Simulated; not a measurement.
Values are calculated unless marked as measured or tabulated.
Ionisation of the dubnium ion Db+, [Rn] 5f14 6d2 7s2, to Db2+, [Rn] 5f14 6d2 7s1, under several functionals. Dirac Kohn-Sham, spin-unpolarised, spherical densities, point nucleus; open shells fill j = l - 1/2 first; a radial shooting solver on a logarithmic mesh with Libxc functionals.

| functional | E(Db+) (hartree) | Exc (hartree) | IE (eV) | -e(HOMO) (eV) | <r> HOMO (bohr) | IE error (eV) |
|---|---|---|---|---|---|---|
| revPBE | -39793.6142 | -619.0884 | 16.725 | 11.079 | 2.218 | +2.725 |
| exchange-only B88 | -39788.6312 | -614.0565 | 16.061 | 10.220 | 2.246 | +2.061 |
| Wu-Cohen GGA | -39790.4635 | -615.9098 | 16.902 | 11.237 | 2.213 | +2.902 |
| PBE | -39792.8073 | -618.2723 | 16.831 | 11.152 | 2.219 | +2.831 |

NIST Atomic Spectra Database: 14 eV (theoretical). Closest: exchange-only B88. The Delta-SCF values span 0.84 eV, the total energies 4.98 hartree. The highest occupied level is 6d3/2. Spin polarisation and multiplet splitting are left out, so open shells lie too high by an amount that depends on their filling.

Beside tabulated values, note that spin-unpolarised runs miss the spin-polarisation part of the exchange energy of open shells.

Time and hardware: 8 timed runs behind this took 0.25 to 0.27 s of wall time each (median 0.26 s), on one thread (processor not recorded).
